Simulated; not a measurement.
Consider the formal exchange of groups at the Al–Si bond: `[AlH2][SiH]1CBC1` + `N/C=C/C=O` → `N/[C]([AlH2])=C\C=O` + `B1C[SiH2]C1`.

Program: an electronic-structure code. Geometries: PBE0-D4/def2-TZVP. ΔE: electronic, gas phase. CBS: MP2 limit from def2 TZ/QZ plus the TZ coupled-cluster correction, frozen cores. Double bonds are as drawn, so ΔE can hold a change between cis and trans. DFT in def2-TZVPP. Each species was taken in one conformer, which may not be the lowest.

```json
{"level": "r2SCAN", "ΔE (kcal/mol)": "5.1"}
{"level": "MP2/def2-QZVPP", "ΔE (kcal/mol)": "2.8"}
```

Q: What does CCSD(T)/CBS give? (An estimate is asked.)

A: the program gave: +3.8 kcal/mol. The listed levels differ from it by 1.3, -1.0 kcal/mol.

Largest T1 diagnostic among the species: 0.016.

CCSD(T)/CBS has its own doubt, a few kJ/mol and more with outer-core shells, so smaller differences from it don't rank the levels.

Wall times of runs on species here: CCSD(T)/def2-TZVPP single point (4 runs), 47 s to 9.8 min each. They ran on 2 to 4 threads of various AMD EPYC and Arm Neoverse processors. Shared hosts; development build.
